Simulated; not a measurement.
The berkelium ion Bk75+, configuration [Ar] 3d4. Calculated with a radial shooting solver on a logarithmic mesh with Libxc functionals: Dirac Kohn-Sham, PBE, spin-unpolarised, spherical densities, finite nucleus; open shells fill j = l - 1/2 first; Fermi nuclear charge, rms radius 5.82 fm (estimated from 0.836 A^(1/3) + 0.57 fm).

Radial electron density D(r) = 4 pi r^2 rho(r):

```
   r/bohr * D(r) (the largest magnitude, 178, reaches the edge; | marks zero)
0.0008225 |      *
0.0009274 |        *
 0.001037 |         *
  0.00117 |          *
 0.001308 |            *
 0.001475 |              *
  0.00165 |                *
  0.00186 |                  *
 0.002081 |                     *
 0.002346 |                       *
 0.002645 |                          *
 0.002958 |                             *
 0.003336 |                                *
 0.003731 |                                   *
 0.004207 |                                      *
 0.004705 |                                        *
 0.005305 |                                           *
 0.005934 |                                            *
  0.00669 |                                              *
 0.007483 |                                              *
 0.008437 |                                              *
 0.009437 |                                              *
  0.01064 |                                             *
    0.012 |                                           *
  0.01342 |                                          *
  0.01513 |                                        *
  0.01692 |                                        *
  0.01908 |                                        *
  0.02134 |                                          *
  0.02406 |                                             *
  0.02691 |                                                *
  0.03035 |                                                   *
  0.03394 |                                                     *
  0.03827 |                                                      *
  0.04315 |                                                    *
  0.04826 |                                                *
  0.05441 |                                           *
  0.06086 |                                     *
  0.06862 |                                *
  0.07676 |                              *
  0.08654 |                              *
   0.0968 |                                *
   0.1091 |                                 *
   0.1221 |                                 *
   0.1376 |                             *
    0.154 |                       *
   0.1736 |                *
   0.1957 |         *
   0.2189 |    *
   0.2468 | *
   0.2761 |*
   0.3113 *
   0.3482 *
   0.3925 *
   0.4391 *
    0.495 *
```

D(r) has 3 maxima, at r = 0.00791, 0.0374, 0.112 bohr, and minima at 0.0171, 0.0805 bohr, inside which lie 2.12, 11.10 electrons.

Time and hardware: the run behind this took 0.07 s of wall time on one thread (processor not recorded).
